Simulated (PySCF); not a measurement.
# How the electrostatic solvation energy scales with the dielectric constant

System: carbon monosulfide (CS), singlet, geometry from GFN2-xTB. Level: M062X/def2-SVP (PySCF). Sums are taken with unrounded values, so a last digit can differ.

IEF-PCM at a fixed geometry gives E(solvent) - E(gas) = -1.87 kcal/mol in dimethylsulfoxide (ε = 46.826). Other solvents: 2-propanol (ε = 19.264), tetrahydrofuran (ε = 7.4257), toluene (ε = 2.3741), n-hexane (ε = 1.8819).

Q: Estimate the other solvents by scaling with f(ε) = (ε - 1)/(2ε + 1) (Onsager, for a dipole).

A: f = 0.4842 for dimethylsulfoxide; each estimate is -1.87 × f(ε)/0.4842.
| solvent | f(ε) | estimate (kcal/mol) | IEF-PCM run (kcal/mol) |
|---|---|---|---|
| 2-propanol | 0.4621 | -1.78 | -1.77 |
| tetrahydrofuran | 0.4054 | -1.56 | -1.52 |
| toluene | 0.2390 | -0.92 | -0.85 |
| n-hexane | 0.1851 | -0.71 | -0.65 |
The scaling leaves out higher multipoles, the cavity's shape and the solute's polarisation. Cavity and dispersion terms are in neither column.
